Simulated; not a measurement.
Species: Es81+. Configuration: [Ar]. All-electron calculation, scalar-relativistic Kohn-Sham, PBEsol, spin-polarised, spherical densities, finite nucleus; Fermi nuclear charge, rms radius 5.85 fm (estimated from 0.836 A^(1/3) + 0.57 fm). Program: a radial shooting solver on a logarithmic mesh with Libxc functionals.

Normalised radial functions P(r) = r R(r), r in bohr:

```
   r/bohr * 2s (the largest magnitude, 4.56, reaches the edge; | marks zero)
0.0005648                             |     *
0.0007009                             |      *
0.0008699                             |       *
 0.001071                             |        *
 0.001329                             |         *
  0.00165                             |          *
 0.002031                             |           *
 0.002521                             |             *
 0.003129                             |             *
 0.003852                             |              *
 0.004781                             |              *
 0.005934                             |              *
 0.007306                             |            *
 0.009067                             |          *
  0.01125                             |      *
  0.01385                             | *
   0.0172                        *    |
  0.02134                 *           |
  0.02628          *                  |
  0.03261     *                       |
  0.04047  *                          |
  0.04983   *                         |
  0.06185       *                     |
  0.07676             *               |
   0.0945                    *        |
   0.1173                         *   |
   0.1456                           * |
   0.1792                             *
   0.2224                             *
   0.2761                             *
   0.3399                             *
   0.4218                             *
```

2s: eigenvalue -34011 eV, 1 radial node at r = 0.0146 bohr, <r> = 0.0508 bohr, 90 % of the charge inside 0.0796 bohr.

Cost: the calculation behind this took 0.11 s of wall time on one thread (processor not recorded).
